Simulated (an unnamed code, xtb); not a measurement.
One start, two levels: BH3(SMe2) (intended: bonds 3 B–H, 1 B–S, 6 C–H, 2 C–S), torsions set: B1-S6-C5-H8 = 180 deg, B1-S6-C7-H11 = 60 deg.

```xyz
13

B     -0.0737     1.7320    -0.1173
H      0.8869     2.2384    -0.5937
H     -0.8895     1.3833    -0.9096
H     -0.5090     2.3185     0.8148
C      1.0835    -0.8568    -0.8467
S      0.6235     0.0563     0.6568
C     -0.9226    -0.8259     1.0413
H      1.4932    -1.8243    -0.5713
H      1.7998    -0.2756    -1.4199
H      0.1734    -0.9963    -1.4223
H     -1.4905    -0.9755     0.1280
H     -1.4870    -0.1994     1.7248
H     -0.6878    -1.7750     1.5151
```
Charge 0, spin multiplicity 1.

With GFN2-xTB (xtb) the first stationary point (minimum) lies 0.035 eV below the start; the intended bonds are there; point group Cs.

### Question
What does PBE0/def2-TZVP, restricted (unnamed code) give from the same start?

### Answer
The same connectivity: the first stationary point (minimum) lies 0.089 eV below the start; the intended bonds are there; point group Cs.
Bond lengths (Å): B1–H2 1.210, B1–H3 1.212, B1–H4 1.210, B1–S6 1.926, C5–S6 1.790, C5–H8 1.090, C5–H9 1.089, C5–H10 1.090, S6–C7 1.790, C7–H11 1.090, C7–H12 1.089, C7–H13 1.090; angles (°): H2–B1–H3 115.0, H2–B1–H4 113.5, H2–B1–S6 103.1, H3–B1–H4 115.0, H3–B1–S6 105.3, H4–B1–S6 103.1, S6–C5–H8 110.1, S6–C5–H9 106.7, S6–C5–H10 109.5, H8–C5–H9 109.7, H8–C5–H10 111.3, H9–C5–H10 109.4, B1–S6–C5 103.6, B1–S6–C7 103.6 (the first ones only).  Bonds are judged by distance (1.2 times the sum of covalent radii, 1.32 for bridging hydrogen, 1.5 where pieces are held stiffly; atoms across a flat four-ring of two O, N, S or halogen bridges, and doubly bridged s-block atoms, are not joined).
